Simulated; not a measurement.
Species: Hs II. Configuration: [Rn] 5f14 6d5 7s2. Calculated with a radial shooting solver on a logarithmic mesh with Libxc functionals: non-relativistic Kohn-Sham, LDA (Slater exchange, Perdew-Zunger correlation), spin-unpolarised, spherical densities, point nucleus; relativity is left out, which matters for an element this heavy.

Radial electron density D(r) = 4 pi r^2 rho(r):

| r (bohr) | D(r) (e/bohr) |
|---|---|
| 0.0007768 | 5.855 |
| 0.001087 | 10.72 |
| 0.001533 | 19.38 |
| 0.002146 | 33.25 |
| 0.003027 | 54.74 |
| 0.004235 | 82.73 |
| 0.005974 | 113.9 |
| 0.00836 | 136.2 |
| 0.01179 | 140.4 |
| 0.0165 | 132.7 |
| 0.02309 | 143.8 |
| 0.03257 | 186.5 |
| 0.04558 | 206.3 |
| 0.0643 | 183.7 |
| 0.08997 | 199.3 |
| 0.1269 | 195.4 |
| 0.1776 | 151.2 |
| 0.2505 | 162.8 |
| 0.3505 | 88.55 |
| 0.4945 | 66.73 |
| 0.6919 | 57.18 |
| 0.976 | 25.27 |
| 1.366 | 14.12 |
| 1.927 | 5.764 |
| 2.696 | 2.090 |
| 3.803 | 0.7071 |
| 5.321 | 0.1176 |
| 7.506 | 0.005084 |

D(r) has 5 maxima, at r = 0.0106, 0.0431, 0.106, 0.237, 0.558 bohr, and minima at 0.0175, 0.0691, 0.180, 0.439 bohr, inside which lie 1.87, 11.35, 31.80, 62.05 electrons.

Time and hardware: the calculation behind this needed 0.21 s (wall time) on one thread of Arm Neoverse N1. The host was shared, so the time is rough.
